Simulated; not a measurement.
Molecule: C2H6, charge 1, multiplicity 2. It need not be the lowest isomer of its formula. 
Coordinates optimised at B3LYP-D3(BJ)/def2-TZVP:
SMILES: [CH3+].[CH3]
```xyz
8

C     -0.0006    -0.0015     0.9919
C      0.0006     0.0015    -0.9919
H      1.0753     0.0025     1.1337
H     -0.5423     0.9279     1.1342
H     -0.5349    -0.9357     1.1313
H      0.5349     0.9357    -1.1313
H     -1.0753    -0.0025    -1.1337
H      0.5423    -0.9279    -1.1342
```
Charge +1, spin multiplicity 2.

Property: vertical ionisation energy (to the singlet state of charge +2; each state is the SCF solution reached for its spin; the molecule has degenerate orbitals, so one determinant may break the symmetry), in eV. Correlated levels leave the core frozen unless marked. UHF or UKS for open shells. No spin-orbit coupling. Non-relativistic. Basis-set limits of correlation are two-point, X^-3; Hartree-Fock from the larger set. [CCSD(T)-MP2]/basis is that difference in the basis named.

```csv
level,program,vertical ionisation energy (eV)
SVWN5/def2-TZVPD,unnamed code,19.53
PBE/def2-TZVPD,unnamed code,19.42
B3LYP/def2-TZVPD,unnamed code,19.22
PBE0/def2-TZVPD,unnamed code,19.33
BHLYP/def2-TZVPD,unnamed code,___
CAM-B3LYP/def2-TZVPD,unnamed code,___
SCS-MP2/aug-cc-pVDZ,unnamed code,18.69
SCS-MP2/def2-TZVPPD,unnamed code,18.76
CCSD/def2-SVPD,unnamed code,18.85
"RI-MP2/CBS(def2-TZVPPD,def2-QZVPPD)+[CCSD(T)-MP2]/def2-TZVPPD",unnamed code,___
```

Q: Fill in the missing entries.

A: 
- BHLYP/def2-TZVPD, vertical ionisation energy (eV): 18.92
- CAM-B3LYP/def2-TZVPD, vertical ionisation energy (eV): 19.20
- RI-MP2/CBS(def2-TZVPPD,def2-QZVPPD)+[CCSD(T)-MP2]/def2-TZVPPD, vertical ionisation energy (eV): 18.99
